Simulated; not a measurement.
Reactions of FGeH6NSi, SMILES `[NH2][GeH2][SiH2]F`.

Program: an electronic-structure code. Geometries: PBE0-D4/def2-TZVP. ΔE: electronic, gas phase. CBS: MP2 limit from def2 TZ/QZ plus the TZ coupled-cluster correction, frozen cores. This one scheme is used for every species. Functionals use def2-TZVPP. For Ga, Ge, Se outer-core shells are correlated without core-valence functions, which leaves a few kJ/mol of doubt a bond. Scalar relativity is left out up to krypton. Each species was taken in one conformer, which may not be the lowest.

| reaction | PBE-D4 (eV) | CCSD(T)/CBS(def2) (eV) |
| --- | --- | --- |
| `[NH2][GeH2][SiH2]F` + `[NH2][GaH][OH]` → `[OH][GaH][SiH2]F` + `[NH2][GeH2][NH2]` | 0.23 | 0.30 |
| `[NH2][GeH2][SiH2]F` + `N[SiH](O)S[SiH3]` → `[NH2][GeH2][SiH](N)O` + `F[SiH2]S[SiH3]` | 0.01 | 0.01 |
| `[NH2][GeH2][SiH2]F` + H₂ → `F[SiH2][GeH3]` + NH₃ | -0.32 | -0.31 |
| `[NH2][GeH2][SiH2]F` → `[NH2][GeH2][F]` + `[SiH2]` | 3.02 | 2.98 |
| `[NH2][GeH2][SiH2]F` + `[SiH3]C[SeH]` → `F[SiH2][GeH2][SiH3]` + `NC[SeH]` | 0.30 | 0.48 |
| `[NH2][GeH2][SiH2]F` + HCl → `[NH2][GeH2][SiH2]Cl` + H–F | 0.23 | 0.27 |
| `[NH2][GeH2][SiH2]F` → `[NH2][GeH]` + `F[SiH3]` | 0.87 | 0.84 |
| `[NH2][GeH2][SiH2]F` + `N[SiH](F)[Si](N)(O)O` → `[NH2][GeH2][Si](N)(O)O` + `N[SiH](F)[SiH2]F` | 0.04 | 0.03 |
| `[NH2][GeH2][SiH2]F` + `BC[SiH2]CF` → `FC[SiH2][SiH2]F` + `B[CH2][GeH2][NH2]` | 0.16 | 0.17 |
| `[NH2][GeH2][SiH2]F` + `FCCl` → `FC[SiH2]F` + `[NH2][GeH2][Cl]` | -1.14 | -1.29 |

Largest T1 diagnostic: 0.015, for `[NH2][GeH]`.

Wall-clock times of runs on species here (2 to 14 atoms): PBE-D4/def2-TZVPP single point (29 runs), 0.1 to 8 s each on 2 to 4 threads, plus one NVIDIA H100 GPU for 3 of the runs; PBE0-D4/def2-TZVP vibrational analysis (21 runs), 0.15 s to 8.5 min each on 2 to 4 threads. They ran on various AMD EPYC, Arm Neoverse and Intel Xeon processors (where recorded). Some hosts and some GPUs were shared, and the program was a development build.
